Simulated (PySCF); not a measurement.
Screening by computed properties: pick the candidate that meets the target.

Species are written as SMILES; each is one conformer at its optimised geometry, gas phase, non-relativistic unless stated. Electronic properties by PySCF.

Dipoles, sizes and rotational constants follow the conformer. The torsions of the flexible species, by atom-mapped SMILES:
- `[F:1][C@@H:2]1[CH2:3][C@H:4]1[SH:5]`: H–S5–C4–C3 146°
- `[CH2:1]=[C:2]=[C:3]=[CH:4][n:5]1[cH:6][cH:7][cH:8][c:9]1[Cl:10]`: C3–C4–N5–C6 0°
- `[CH2:1]=[CH:2][P@:3](=[O:4])([CH2:5][CH3:6])[C:7]([F:8])=[C:9]([F:10])[F:11]`: C1–C2–P3–O4 -1°, C2–P3–C5–C6 176°, C2–P3–C7–F8 114°

Task: Wanted: HOMO energy below -8 eV (PBE0/pcSseg-1) and dipole moment above 2 D (PBE0/pcSseg-1), at GFN2-xTB geometries. Which candidate meets both?
A. `C=C=C=Cn1cccc1Cl`
B. `C#C[C@@H]1[C@@H]2C[C@@]1(Cl)[C@@H]2C#N`
C. `F[C@H]1[C@H](S)C1`
D. `C=C[P@](=O)(CC)C(F)=C(F)F`

Result: B. Computed values:
```
                               species  HOMO energy  dipole moment
C#C[C@@H]1[C@@H]2C[C@@]1(Cl)[C@@H]2C#N     -8.17 eV         4.38 D
             C=C[P@](=O)(CC)C(F)=C(F)F     -7.63 eV         3.47 D
                     F[C@H]1[C@H](S)C1     -7.02 eV         0.17 D
                      C=C=C=Cn1cccc1Cl     -6.45 eV         1.19 D
```

Timing: 4 timed runs behind this (PBE0/pcSseg-1 NMR shielding; inputs of 10 to 19 atoms) took 8.8 s to 2.7 min of wall time each, on one thread of Arm Neoverse V1 or Intel Xeon (where recorded). Some hosts were shared with other jobs, which can slow a run.
